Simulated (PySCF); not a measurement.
C3H8N (SMILES [CH2]NCC), doublet, at a GFN2-xTB geometry; PySCF with CASSCF(7,5)/STO-3G.

Starting point, a job that works:

PySCF was given this input:
```python
from pyscf import gto, scf, mcscf
import numpy

mol = gto.M(
    atom='''
C     1.836349    0.514689    0.147429
N     0.468593    0.430226    0.369824
C    -0.349125   -0.325359   -0.548988
C    -1.735811   -0.550446    0.040664
H     2.312461   -0.379577   -0.210059
H     2.382482    1.151166    0.817626
H     0.048350    1.307125    0.651418
H    -0.441897    0.178904   -1.525554
H     0.147689   -1.284751   -0.717427
H    -1.657577   -1.054129    1.000803
H    -2.333693   -1.162700   -0.628923
H    -2.246444    0.399081    0.188719
''',
    basis='sto-3g',
    charge=0,
    spin=1,
    verbose=4,
)

mf = scf.ROHF(mol)
mf.kernel()
mc = mcscf.CASSCF(mf, 5, 7)
mc.fix_spin_(ss=0.75)
mc.kernel()
occ = numpy.linalg.eigvalsh(mc.fcisolver.make_rdm1(mc.ci, mc.ncas, mc.nelecas))[::-1]
ss = mc.fcisolver.spin_square(mc.ci, mc.ncas, mc.nelecas)[0]
print('natural occupations', occ.round(4), ' <S^2>', round(ss, 4))
```

It converges to -170.56908 Eh.

Edit:
```diff
 mf.kernel()
-mc = mcscf.CASSCF(mf, 5, 7)
+mc = mcscf.CASSCF(mf, 29, 7)
 mc.fix_spin_(ss=0.75)
```

Task: What happens when this is run?

Result: The active space reaches past the basis. The run stops with an error: `AssertionError`.

Edit:
```diff
 mf.kernel()
-mc = mcscf.CASSCF(mf, 5, 7)
+mc = mcscf.CASSCF(mf, 7, 5)
 mc.fix_spin_(ss=0.75)
```

Task: What happens when this is run?

Result: The numbers of orbitals and electrons are swapped; PySCF takes orbitals first. The run ends without an error, but with the wrong result: -170.58432 Eh against -170.56908 Eh for the correct input (-9.56 kcal/mol).
